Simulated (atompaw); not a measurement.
Logarithmic derivatives: tellurium, PAW (atompaw)

```
Element                 : Te
Generator               : atompaw 4.2.0.5
Type                    : PAW
Functional              : PBE
Relativity              : scalar-relativistic
Frozen core             : [Kr]
Valence charge          : 16
Reference configuration : 4d10 5s2 5p2 (charge +2)
Partial waves           : 5s (bound): rc 2.15 bohr; 5s channel at -1.25 Ry: rc 2.15 bohr; 5p (bound): rc 1.75 bohr; 5p channel at -1.2 Ry: rc 1.75 bohr; 4d (bound): rc 2.15 bohr; 4d channel at -0.3 Ry: rc 0.95 bohr
Local potential         : troulliermartins scheme with l = 3 at 0 Ry, radius 2.00 bohr
Core correction         : smooth core density matched at 1.75 bohr
Augmentation charge     : besselshape compensation charge, radius 1.60 bohr; PAW radius 2.15 bohr; waves and projectors: custom polynom vanderbiltortho
```

The phase is arctan(r·u′/u) with u = r·R(r), unwrapped; energies in Ry, scanned from -6 to 5 Ry. A pole is an energy at which the radial function vanishes at the test radius. The pseudo phase is shifted by a multiple of π to meet the all-electron one at the reference energy, and phase errors are pseudo minus all-electron; the curves can meet again beyond the range given. Levels narrower than the energy grid can be missing from the lists of poles.

| channel | radius (bohr) | reference energy (Ry) | poles, all-electron | poles, pseudo | unbroken range about the reference energy with phases within 0.05 rad | phase error 1 Ry above the reference energy (rad) |
| --- | --- | --- | --- | --- | --- | --- |
| s | 2.16 | -2.40 | -0.05 | -0.05 | below 4.9 | +0.000 |
| p | 2.16 | -1.64 | 1.67 | 1.67 | the whole range | +0.000 |
| d | 2.16 | -4.48 | -4.36, 4.63 | -4.83, -4.34 | above -4.5 | +0.012 |

Note: ghost states, extra bound levels that the all-electron valence spectrum of the same l lacks: s at -760.0 eV, p at -120.2 eV, d at -66.2 eV. A true bound ghost makes a file unfit for plane-wave use.

Phases in the d channel:

```csv
E (Ry),all-electron,pseudo
-6.00,1.329,4.451
-5.52,1.298,4.401
-5.04,1.222,4.133
-4.56,-0.673,-0.556
-4.08,-1.712,-1.696
-3.60,-1.786,-1.772
-3.12,-1.829,-1.819
-2.64,-1.870,-1.861
-2.16,-1.917,-1.911
-1.68,-1.980,-1.975
-1.20,-2.071,-2.068
-0.72,-2.220,-2.219
-0.24,-2.494,-2.494
0.24,-3.018,-3.011
0.72,-3.689,-3.667
1.20,-4.121,-4.096
1.68,-4.343,-4.319
2.16,-4.468,-4.446
2.64,-4.548,-4.526
3.12,-4.604,-4.581
3.60,-4.646,-4.622
4.08,-4.680,-4.655
4.56,-4.709,-4.681
```

The atompaw run behind this took 1.4 s (wall time) on one thread (processor not recorded).
